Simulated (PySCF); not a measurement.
Isomers C₄H₁₀FNSi₂:

A. `F[Si@H]1[SiH2]CN1C1CC1`
B. SMILES F[SiH2]N1C[SiH2]C12CC2
C. `[SiH2](N(/C=C/C=C)[SiH3])F`

Spectrum 1. 1H NMR (300 MHz, computed): δ 6.84 (m, 1H), 6.52 (m, 1H), 5.72 (m, 1H), 5.27 (m, 1H), 5.26 (m, 2H), 5.07 (m, 1H), 4.55 (s, 3H). 13C{1H} NMR (computed): δ 143.4 (CH), 141.9 (CH), 116.6 (CH), 116.2 (CH2).

Spectrum 2. 1H NMR (300 MHz, computed): δ 5.03 (m, 2H), 4.93 (m, 2H), 3.51 (m, 2H), 0.65 (m, 2H), 0.48 (m, 2H). 13C{1H} NMR (computed): δ 36.5 (C), 33.6 (CH2), 13.7 (CH2).

Spectrum 3. 1H NMR (300 MHz, computed): δ 5.60 (m, 1H), 4.45 (m, 1H), 4.18 (m, 1H), 3.00 (m, 1H), 2.95 (m, 1H), 2.14 (m, 1H), 0.81 (m, 1H), 0.53 (m, 1H), 0.47 (m, 1H), 0.23 (m, 1H). 13C{1H} NMR (computed): δ 37.2 (CH2), 37.0 (CH), 10.3 (CH2), 8.4 (CH2).

Computational details: geometry from GFN2-xTB, shieldings: GIAO PBE0/pcSseg-1, in PySCF 2.14 (rapidly exchanging positions averaged, non-relativistic Hamiltonian, one computed conformer, gas phase).

Referencing at the same level of theory: 1H (31.72 ppm) and 13C (186.93 ppm) vs TMS. Splittings of carbon signals by F and P are missing where no couplings were computed. Where no couplings were computed, multiplicities follow the n + 1 count of equivalent neighbours, and m marks all less simple cases (inequivalent or close neighbours, rings, F or P nearby). Shifts are as computed. Against solution values, carbons near 30 ppm lie about +3 ppm off and those near 130 ppm about +5 ppm. Of 1211 compounds with measured shifts, 218 miss one by over three times the rms of a fit or turn the order of signals round; such compounds aren't used in these exercises.

Match each spectrum to its structure.

Answers

1–C, 2–B, 3–A.

- Spectrum 1 (C): 4 13C signals; δC 143.4 is an alkene CH; δC 141.9 is an alkene carbon bearing nitrogen.
- Spectrum 2 (B): 3 13C signals; δC 36.5 is a three-membered-ring carbon; δC 33.6 is an sp3 CH2 bonded to N and Si.
- Spectrum 3 (A): 4 13C signals; δC 37.2 is an sp3 CH2 bonded to N and Si; δC 37.0 is a three-membered-ring carbon.

Cost: 3 timed runs behind this (PBE0/pcSseg-1 NMR shielding; inputs of 18 atoms) needed 36 to 74 s of wall time each, on one thread of various Arm Neoverse and Intel Xeon processors. The hosts were shared with other jobs.
